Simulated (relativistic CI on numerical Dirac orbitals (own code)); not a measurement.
# Line list: Forbidden lines, Bh XXV

Calculated at this level of theory: Dirac-Coulomb-Breit CI, orbitals from a KLI potential per configuration, QED by a radiative potential, unscaled Slater integrals (own radial code, finite nucleus).

Configuration list (outside the closed core [Xe] 4f14 5d10): 5f³6s², 5f⁵, 5f⁴6s, 5f³6s6p, 5f²6s²6p, 5f⁴6p, 5f²6s²5g, 5f²6s6p², 5f²6s²6d, 5f6s²6p6d, 5f²6s²7s, 5f²6s²6f, 5f6s²6p², 5f6s6p³, 6s²6p³, 6s²5g6p², 6s²6p²6d, 6s²6p²7s. Double excitations out of closed p, d and f shells are left out; levels of such configurations are missing from the list, as are those of other unlisted configurations, and high levels can miss mixing partners.

```csv
λ vac (Å),Lower,Upper,Type,A (s⁻¹),log gf
1429.0,5f³6s² ⁴I°11/2 [3],5f³6s² ²H°11/2 [36],M1,3.68e+02,-5.87
1535.9,5f³6s² ⁴I°11/2 [3],5f³6s² ²H°9/2 [29],M1,3.66e+02,-5.89
1555.5,5f³6s² ⁴I°9/2 [1],5f³6s² ²G°7/2 [11],M1,2.83e+02,-6.09
1656.1,5f⁴6s ⁶I7/2 [5],5f⁴6s ⁴I9/2 [31],M1,3.81e+02,-5.81
1698.7,5f³6s² ⁴F°3/2 [2],5f³6s² ⁴D°5/2 [19],M1,6.00e+02,-5.81
1713.0,5f³6s² ⁴F°3/2 [2],5f³6s² ⁴D°1/2 [17],M1,1.01e+03,-6.05
1824.0,5f³6s² ²G°9/2 [6],5f³6s² ²H°11/2 [36],M1,9.96e+02,-5.22
1856.1,5f³6s² ⁴I°9/2 [1],5f³6s² ²G°9/2 [6],M1,1.32e+03,-5.17
1884.5,5f³6s² ⁴I°11/2 [3],5f³6s² ²K°13/2 [23],M1,2.87e+03,-4.67
1954.6,5f⁴6s ⁶I7/2 [5],5f⁴6s ⁴G7/2 [26],M1,1.14e+03,-5.28
1956.3,5f⁴6s ⁶I9/2 [7],5f⁴6s ⁴K11/2 [37],M1,3.54e+02,-5.61
2002.0,5f³6s² ²G°9/2 [6],5f³6s² ²H°9/2 [29],M1,1.64e+03,-5.01
2067.2,5f³6s² ⁴S°3/2 [9],5f³6s² ²D°3/2 [38],M1,2.07e+03,-5.27
2081.1,5f⁴6s ⁶I9/2 [7],5f⁴6s ⁴I9/2 [31],M1,8.91e+02,-5.24
2140.7,5f³6s² ⁴I°13/2 [8],5f³6s² ⁴I°15/2 [34],M1,9.17e+02,-5.00
2274.6,5f³6s² ⁴F°5/2 [10],5f³6s² ⁴F°7/2 [32],M1,1.71e+03,-4.98
2308.0,5f³6s² ⁴G°5/2 [4],5f³6s² ⁴D°5/2 [19],M1,6.17e+02,-5.53
2316.2,5f⁴6s ⁶I7/2 [5],5f⁴6s ⁶I9/2 [21],M1,1.15e+03,-5.03
2376.0,5f³6s² ²G°7/2 [11],5f³6s² ⁴F°7/2 [32],M1,5.61e+02,-5.42
2529.4,5f³6s² ²G°7/2 [11],5f³6s² ²H°9/2 [29],M1,6.14e+02,-5.23
2582.8,5f³6s² ⁴I°9/2 [1],5f³6s² ⁴I°11/2 [3],M1,1.87e+03,-4.65
2727.6,5f³6s² ⁴F°3/2 [2],5f³6s² ⁴F°5/2 [10],M1,8.61e+02,-5.24
2735.4,5f³6s² ⁴F°3/2 [2],5f³6s² ⁴S°3/2 [9],M1,7.93e+02,-5.45
2764.5,5f³6s² ²G°9/2 [6],5f³6s² ⁴F°9/2 [22],M1,2.04e+02,-5.63
3023.5,5f³6s² ⁴G°5/2 [4],5f³6s² ⁴G°7/2 [14],M1,1.06e+03,-4.94
3043.8,5f³6s² ²K°15/2 [13],5f³6s² ⁴I°15/2 [34],M1,5.70e+02,-4.90
3144.0,5f³6s² ⁴I°13/2 [8],5f³6s² ²K°13/2 [23],M1,2.60e+02,-5.27
3327.0,5f⁴6s ⁴F5/2 [15],5f⁴6s ⁶F7/2 [33],M1,1.04e+03,-4.86
4125.1,5f⁴6s ⁶I9/2 [7],5f⁴6s ⁶I11/2 [16],M1,9.59e+02,-4.53
4704.1,5f³6s² ⁴I°11/2 [3],5f³6s² ⁴I°13/2 [8],M1,2.36e+02,-4.96
```

Terms are leading LS components. Brackets give the number of a level in order of energy, since labels repeat. The list gives strong lines, with weight on those to low levels, among the lowest 200 of 2654 levels, so that lines to higher ones, which can be the strongest, are missing. Levels whose partners in the same complex of configurations lie outside the list can be far off, and so can their lines. Rates are taken at the computed energies, electric ones in the length gauge.

At this charge transitions that keep the count of f electrons are usually good to a few per cent. Terms inside the open d or f shell come out 10 to 20 % too wide with unscaled integrals. Levels that differ in their count of f electrons can be misplaced by several ten thousand cm⁻¹, since the correlation energy of f electrons is missing or only estimated; rates across such gaps can be off by orders of magnitude.

LS names give the leading component of a level, which can be under half, so a name can repeat, a term be missing and a line seem to break the LS rules.

The run behind this took 4 s (wall time) on one thread of Arm Neoverse N1. The host was shared, so the time is rough.
